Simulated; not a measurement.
Q: Charge is removed step by step from the 4s down level of the bromine ion Br+, starting from [Ar] 3d10 4s(up 1, down 1) 4p4. All-electron calculation, scalar-relativistic Kohn-Sham, r2SCAN, spin-polarised, spherical densities, finite nucleus; open shells are filled with parallel spins first; meta-GGA in the generalised Kohn-Sham scheme; Fermi nuclear charge, rms radius 4.1629 fm. Program: a radial shooting solver on a logarithmic mesh with Libxc functionals. At the starting occupation the eigenvalue is -29.792 eV. Estimate the energy to remove one whole electron from this level, the eigenvalue at the end, and how far E(n) bends from a straight line.

A: Delta-SCF 34.909 eV; final eigenvalue -39.992 eV; the deviation from the straight line is -1.273 eV at 0.5 electron removed, the largest on the grid computed. Slater's transition state (half an electron removed) gives 34.933 eV. Integrating minus the eigenvalue over the occupation (Janak's theorem) gives 34.915 eV. In this scalar-relativistic scheme the density is built from large components alone, so the theorem holds only approximately. The mean slope of the eigenvalue, de/dn, is 10.2 eV per electron.

Timing: 9 timed runs behind this took 0.2 to 0.21 s of wall time each (median 0.21 s), on one thread (processor not recorded).
